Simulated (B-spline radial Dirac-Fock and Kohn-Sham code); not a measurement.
## Magnetic form factor of the 5d shell of Es²⁶⁺

System: einsteinium as Es²⁶⁺ in the configuration [Xe] 4f14 5d5.

Calculated with a radial B-spline solver, using relativistic Hartree-Fock (Dirac-Fock) wave functions, averaged over the configuration. ⟨j_K⟩ is the integral of the 5d radial density with the spherical Bessel function j_K(4πsr), s = sin θ/λ.

```csv
s (Å⁻¹),⟨j0⟩,⟨j2⟩,⟨j4⟩
0,1.0000,0.0000,0.0000
0.03,0.9966,0.0013,0.0000
0.04,0.9940,0.0024,0.0000
0.06,0.9866,0.0053,0.0000
0.07,0.9818,0.0072,0.0000
0.09,0.9701,0.0119,0.0000
0.12,0.9474,0.0208,0.0001
0.15,0.9188,0.0320,0.0004
0.2,0.8595,0.0547,0.0011
0.26,0.7724,0.0869,0.0030
0.33,0.6556,0.1277,0.0072
0.43,0.4775,0.1828,0.0182
0.56,0.2625,0.2321,0.0417
0.72,0.0724,0.2404,0.0797
0.93,-0.0283,0.1761,0.1231
1.2,-0.0036,0.0603,0.1312
1.56,0.0534,-0.0099,0.0710
```

Radial moments of the shell: ⟨r²⟩ = 0.5071, ⟨r⁴⟩ = 0.3580, ⟨r⁶⟩ = 0.3231 in powers of bohr.
